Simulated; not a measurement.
Values are calculated unless marked as measured or tabulated.
All-electron atom: Ar+ in [Ne] 3s1.75 3p5.25 (fractional occupations, a model configuration). Level of theory: scalar-relativistic Kohn-Sham, r2SCAN, spin-unpolarised, spherical densities, finite nucleus; meta-GGA in the generalised Kohn-Sham scheme; Fermi nuclear charge, rms radius 3.4274 fm (a radial shooting solver on a logarithmic mesh with Libxc functionals).

Normalised radial functions P(r) = r R(r), r in bohr:

r,2p
0.003555,0.0024
0.004008,0.0031
0.004519,0.0039
0.005095,0.0049
0.005745,0.0061
0.006477,0.0077
0.007303,0.0097
0.008234,0.0121
0.009284,0.0152
0.01047,0.0191
0.0118,0.0239
0.01331,0.0299
0.015,0.0373
0.01692,0.0465
0.01892,0.0571
0.02133,0.0709
0.02405,0.0878
0.02712,0.1085
0.03058,0.1336
0.03448,0.1639
0.03887,0.2003
0.04383,0.2437
0.04941,0.2949
0.05572,0.3549
0.06282,0.4244
0.07083,0.5038
0.07986,0.5934
0.09004,0.6928
0.1015,0.8011
0.1145,0.9167
0.1291,1.0371
0.1455,1.1583
0.1641,1.2751
0.185,1.3817
0.2086,1.4718
0.2352,1.5380
0.2651,1.5735
0.2989,1.5728
0.3371,1.5326
0.38,1.4523
0.4285,1.3345
0.4831,1.1853
0.5447,1.0142
0.6142,0.8326
0.6925,0.6530
0.7807,0.4870
0.8733,0.3527
0.9846,0.2375
1.11,0.1505
1.252,0.0887
1.411,0.0481
1.591,0.0239
1.794,0.0108
2.023,0.0044
2.281,0.0016
2.572,0.0005
2.899,0.0001
3.269,0.0000
3.686,0.0000
4.156,0.0000
4.686,0.0000
5.283,0.0000

2p: eigenvalue -247.63 eV, 0 radial nodes, <r> = 0.376 bohr, 90 % of the charge inside 0.622 bohr.

The run behind this needed 0.09 s of wall time on one thread (processor not recorded).
